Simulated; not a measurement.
Reactions of ClH$_{5}$OSi$_{2}$ (`O[SiH]([SiH3])Cl`).

Calculated with an electronic-structure code (gas phase, PBE0-D4/def2-TZVP geometries, no zero-point term in ΔE). CCSD(T)/CBS adds triple-zeta CCSD(T) − MP2 to the extrapolated MP2 energy (def2 sets, frozen cores). This one scheme is used for every species, atoms too. DFT in def2-TZVPP. Open shells (•) are unrestricted, without spin–orbit coupling. Elements past krypton have def2 core potentials. Bonds to Ga, Ge, Sn are less sure, by a few kJ/mol each and by 10 to 20 or more in all where they break to atoms, as the def2 sets lack core-valence functions. Scalar relativity is left out up to krypton. One conformer a species, not always the lowest.

```json
{"reaction": "`O[SiH]([SiH3])Cl` + `CO[SiH](O)[GaH2]` → `CO[Si@@H](O)[Si@@H](O)Cl` + `[SiH3][GaH2]`", "HF/CBS(def2) (kJ/mol)": "-5", "PBE0-D4 (kJ/mol)": "-3", "MP2/CBS(def2) (kJ/mol)": "0", "ωB97M-V (kJ/mol)": "-1"}
{"reaction": "`O[SiH]([SiH3])Cl` + `[CH3][Sn]([F])([F])[Cl]` → `[CH3][Sn]([F])([F])[SiH3]` + `O[SiH](Cl)Cl`", "HF/CBS(def2) (kJ/mol)": "-44", "PBE0-D4 (kJ/mol)": "-52", "MP2/CBS(def2) (kJ/mol)": "-60", "ωB97M-V (kJ/mol)": "-58"}
{"reaction": "`O[SiH]([SiH3])Cl` + PH₃ → `O[SiH]([SiH3])P` + HCl", "HF/CBS(def2) (kJ/mol)": "104", "PBE0-D4 (kJ/mol)": "78", "MP2/CBS(def2) (kJ/mol)": "87", "ωB97M-V (kJ/mol)": "89"}
{"reaction": "`O[SiH]([SiH3])Cl` + `BS[CH](F)[GeH3]` → `BSC(F)[SiH3]` + `O[SiH](Cl)[GeH3]`", "HF/CBS(def2) (kJ/mol)": "-23", "PBE0-D4 (kJ/mol)": "-22", "MP2/CBS(def2) (kJ/mol)": "-23", "ωB97M-V (kJ/mol)": "-26"}
{"reaction": "`O[SiH]([SiH3])Cl` + HCl → `O[SiH](Cl)Cl` + SiH₄", "HF/CBS(def2) (kJ/mol)": "-127", "PBE0-D4 (kJ/mol)": "-103", "MP2/CBS(def2) (kJ/mol)": "-122", "ωB97M-V (kJ/mol)": "-118"}
{"reaction": "`O[SiH]([SiH3])Cl` + `[AlH3]` → `[AlH2][SiH]([SiH3])Cl` + H₂O", "HF/CBS(def2) (kJ/mol)": "113", "PBE0-D4 (kJ/mol)": "72", "MP2/CBS(def2) (kJ/mol)": "91", "ωB97M-V (kJ/mol)": "95"}
{"reaction": "`O[SiH]([SiH3])Cl` + CH₃OH → `CO[SiH](O)[SiH3]` + HCl", "HF/CBS(def2) (kJ/mol)": "-1", "PBE0-D4 (kJ/mol)": "6", "MP2/CBS(def2) (kJ/mol)": "3", "ωB97M-V (kJ/mol)": "0"}
{"reaction": "`O[SiH]([SiH3])Cl` + `OC(O)N[SiH3]` → `O[SiH]([SiH3])N[SiH3]` + `OC(O)Cl`", "HF/CBS(def2) (kJ/mol)": "65", "PBE0-D4 (kJ/mol)": "51", "MP2/CBS(def2) (kJ/mol)": "51", "ωB97M-V (kJ/mol)": "51"}
{"reaction": "`O[SiH]([SiH3])Cl` + H• → `O[Si]([SiH3])Cl`• + H₂", "HF/CBS(def2) (kJ/mol)": "-36", "PBE0-D4 (kJ/mol)": "-66", "MP2/CBS(def2) (kJ/mol)": "-51", "ωB97M-V (kJ/mol)": "-61"}
{"reaction": "`O[SiH]([SiH3])Cl` + `CB(Cl)[SiH2]O` → `O[SiH2][SiH](O)Cl` + `CB([SiH3])Cl`", "HF/CBS(def2) (kJ/mol)": "5", "PBE0-D4 (kJ/mol)": "3", "MP2/CBS(def2) (kJ/mol)": "3", "ωB97M-V (kJ/mol)": "3"}
```

Q: Give the CCSD(T)/CBS values in the same order. (Estimate.)

A: the program gave: -1, -53, 84, -22, -112, 84, 0, 50, -64, 3 kJ/mol.

Largest T1 diagnostic: 0.015, for `O[Si]([SiH3])Cl`•.

Wall-clock times of runs on species here (2 to 14 atoms): PBE0-D4/def2-TZVPP single point (27 runs), 0.05 to 9.5 s each on 2 to 4 threads, plus one NVIDIA H100 GPU for 3 of the runs; wB97M-V/def2-TZVPP single point (27 runs), 0.15 to 24 s each on 2 to 4 threads, plus one NVIDIA H100 GPU for 3 of the runs; PBE0-D4/def2-TZVP relaxation (27 runs), 0.15 s to 4.2 min each on 2 to 4 threads, plus one NVIDIA H100 GPU for 5 of the runs; PBE0-D4/def2-TZVP vibrational analysis (16 runs), 0.15 s to 7.9 min each on 2 to 4 threads, plus one NVIDIA H100 GPU for one of the runs. They ran on various AMD EPYC and Arm Neoverse processors (where recorded). Some hosts and some GPUs were shared, so the times are rough. The program was a development build.
